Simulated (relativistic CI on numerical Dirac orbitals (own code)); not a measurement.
Pu+: q coefficients

These numbers are calculated, not measured: Dirac-Coulomb-Breit CI, KLI orbitals optimised for each configuration, valence Slater integrals scaled by 0.85, P86 correlation energy added to each configuration, derivatives by finite differences, QED left out (own radial code, finite nucleus).

CI space (outside the closed core [Rn]): 5f6 7s, 5f5 7s2, 5f5 8s2. The list is cut by size and lacks configurations that can hold low levels.

With x = (α/α₀)² − 1 an excitation energy changes as ω = ω₀ + qx; K = 2q/ω₀ is the relative enhancement. Terms are leading LS components, so labels can repeat.

Lowest level 5f6 7s 8F_1/2.

```csv
Level,ω₀ (cm⁻¹),q (cm⁻¹),K
5f6 7s 8F_3/2,1507.6,2396,3.18
5f5 7s2 6H°_5/2,2829.1,-75860,-53.6
5f6 7s 8F_5/2,3193.3,4309,2.7
5f6 7s 6F_1/2,4093.5,4137,2.02
5f6 7s 8F_7/2,4822.8,5642,2.34
5f5 7s2 6H°_7/2,5799.7,-72490,-25
5f6 7s 6F_3/2,6112.4,6976,2.28
5f6 7s 8F_9/2,6338.9,6530,2.06
5f6 7s 8F_11/2,7703.7,6996,1.82
5f6 7s 6F_5/2,8046.8,8853,2.2
5f5 7s2 6H°_9/2,8610.5,-70150,-16.3
5f6 7s 8F_13/2,8827.4,6802,1.54
5f6 7s 6F_7/2,9794.2,10010,2.04
5f5 7s2 6F°_3/2,10013.3,-73580,-14.7
5f5 7s2 6F°_5/2,10087.3,-74760,-14.8
5f5 7s2 6F°_1/2,10247.2,-72570,-14.2
5f6 7s 4P_1/2,10902.2,1477,0.271
5f5 7s2 6H°_11/2,11116.2,-68860,-12.4
5f6 7s 6F_9/2,11311.4,10500,1.86
5f6 7s 6F_11/2,12433.0,9646,1.55
5f5 7s2 6F°_7/2,12765.3,-71420,-11.2
5f5 7s2 6H°_13/2,13297.8,-68460,-10.3
5f6 7s 6D_3/2,14304.8,3615,0.505
```

Correlation outside the listed configurations is missing or only estimated: errors of thousands of cm⁻¹ between configurations and terms are usual at this charge. Rates and lifetimes follow the computed energies and can be off by large factors. The fine structure of a lone outer electron comes out too small, for d and f at times inverted, and misplaced configurations move strength between like terms.
